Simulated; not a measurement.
`[F][Zn][CH2]S` + HBr → `[F][Zn][Br]` + CH₃SH at 298.15 K and 1 bar (ligand exchange at a Zn–C bond).

Calculated with an electronic-structure code (gas phase, PBE0-D4/def2-TZVP geometries, no zero-point term in ΔE). CCSD(T)/CBS adds triple-zeta CCSD(T) − MP2 to the extrapolated MP2 energy (def2 sets, frozen cores). This one scheme is used for every species. For Br outer-core shells are correlated without core-valence functions, which leaves a few kJ/mol of doubt a bond. Scalar relativity is left out up to krypton. One conformer a species, not always the lowest.

```json
{"species": "`[F][Zn][CH2]S`", "CCSD(T)/CBS energy (Eh)": "-2315.83169", "H − E (kJ/mol)": "118.4", "S (J/(mol·K))": "334.3"}
{"species": "HBr", "CCSD(T)/CBS energy (Eh)": "-2573.91920", "H − E (kJ/mol)": "24.6", "S (J/(mol·K))": "198.6"}
{"species": "`[F][Zn][Br]`", "CCSD(T)/CBS energy (Eh)": "-4451.58211", "H − E (kJ/mol)": "21.1", "S (J/(mol·K))": "282.4"}
{"species": "CH₃SH", "CCSD(T)/CBS energy (Eh)": "-438.22835", "H − E (kJ/mol)": "133.0", "S (J/(mol·K))": "253.2"}
```

H − E and S are ideal-gas, rigid-rotor, harmonic terms from PBE0-D4/def2-TZVP, for one conformer and one mirror image of each species. 1 Eh = 2625.50 kJ/mol, R = 8.31446 J/(mol·K).

Problem. By hand: ΔE, ΔH, ΔS and ΔG.

Solution. ΔE = (-4451.58211) + (-438.22835) − (-2315.83169) − (-2573.91920) = -0.05957 Eh = -156.4 kJ/mol. Δ(H − E) = 21.1 + 133.0 − 118.4 − 24.6 = 11.1, so ΔH = -145.3 kJ/mol. ΔS = 282.4 + 253.2 − 334.3 − 198.6 = 2.7 J/(mol·K). ΔG = -145.3 − 298.15 × (2.7)/1000 = -146.1 kJ/mol.

Problem. By hand: the equilibrium constant, and the temperature at which ΔG would vanish if ΔH and ΔS stayed fixed.

Solution. log₁₀ K = −ΔG/(RT ln 10) = 25.6. ΔH and −TΔS have one sign here, so there is no such temperature. One of them is within its doubt of zero, so this could turn.

The number of gas molecules stays the same, so ΔS is small and ΔH decides. A doubt of 5 kJ/mol in ΔE shifts log₁₀ K by 0.9 here. Other conformers and mirror images would add mixing entropy, several J/(mol·K) or more a flexible species. These are equilibria of isolated gas molecules and say nothing of rates. Largest T1 diagnostic: 0.016 (customary marks: 0.02 for closed shells, 0.045 for open ones).

Wall times of runs on species here (2 to 7 atoms): PBE0-D4/def2-TZVP relaxation (4 runs), 2.5 to 19 s each; PBE0-D4/def2-TZVP vibrational analysis (4 runs), 3.5 to 78 s each. They ran on 2 to 4 threads of various AMD EPYC, Arm Neoverse and Intel Xeon processors (where recorded). Some hosts were shared, so the times are rough. The program was a development build.
